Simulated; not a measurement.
Reactions of C$_{2}$H$_{10}$OSi$_{2}$, SMILES `C[SiH2]C[SiH2]O`.

Calculated with an electronic-structure code (gas phase, PBE0-D4/def2-TZVP geometries, no zero-point term in ΔE). CBS: MP2 limit from def2 TZ/QZ plus the TZ coupled-cluster correction, frozen cores. This one scheme is used for every species. Elements past krypton have def2 core potentials. For As, Ge, Sn, Te outer-core shells are correlated without core-valence functions, which leaves a few kJ/mol of doubt a bond. Scalar relativity is left out up to krypton. Each species was taken in one conformer, which may not be the lowest.

```
                                                                   reaction  HF/CBS(def2) (kJ/mol)
          `C[SiH2]C[SiH2]O` + `C=NC[TeH]` → `C=NC[SiH2]C` + `O[SiH2]C[TeH]`                      1
                          `C[SiH2]C[SiH2]O` + NH₃ → `NC[SiH2]O` + `C[SiH3]`                     84
`C[SiH2]C[SiH2]O` + `OC1(F)[SiH2]S1` → `O[SiH2]C[SiH2]O` + `CC1(F)[SiH2]S1`                   -141
    `C[SiH2]C[SiH2]O` + `C[CH2][SnH3]` → `O[SiH2][CH2][SnH3]` + `CC[SiH2]C`                     -3
       `C[SiH2]C[SiH2]O` + `[NH2][AlH2]` → `O[SiH2][NH][AlH2]` + `C[SiH2]C`                    -77
        `C[SiH2]C[SiH2]O` + `O[SiH](F)F` → `O[SiH2]O[SiH](F)F` + `C[SiH2]C`                   -148
    `C[SiH2]C[SiH2]O` + `[OH][GeH3]` → `O[SiH2][CH2][GeH2][OH]` + `C[SiH3]`                     -8
                `C[SiH2]C[SiH2]O` + `[AsH3]` → `C[SiH2]C[AsH2]` + `O[SiH3]`                     39
              `C[SiH2]C[SiH2]O` + `C=C(O)F` → `C=C(F)O[SiH2]C` + `C[SiH2]O`                   -110
                      `C[SiH2]C[SiH2]O` + `OBF` → `O[SiH2]OBF` + `C[SiH2]C`                   -125
```

Give the CCSD(T)/CBS values in the same order. (Best estimate.)

The program gave: 5, 99, -139, -4, -63, -119, -17, 41, -89, -98 kJ/mol.

Largest T1 diagnostic: 0.014, for `OC1(F)[SiH2]S1`.

Wall times of runs on species here (4 to 15 atoms): PBE0-D4/def2-TZVP relaxation (28 runs), 1.4 to 96 s each on 2 to 4 threads, plus one NVIDIA H100 GPU for 4 of the runs; PBE0-D4/def2-TZVP vibrational analysis (18 runs), 4.7 s to 3 min each on 2 to 4 threads. They ran on various AMD EPYC, Arm Neoverse and Intel Xeon processors (where recorded). Some hosts and some GPUs were shared, so the times are rough. The program was a development build.
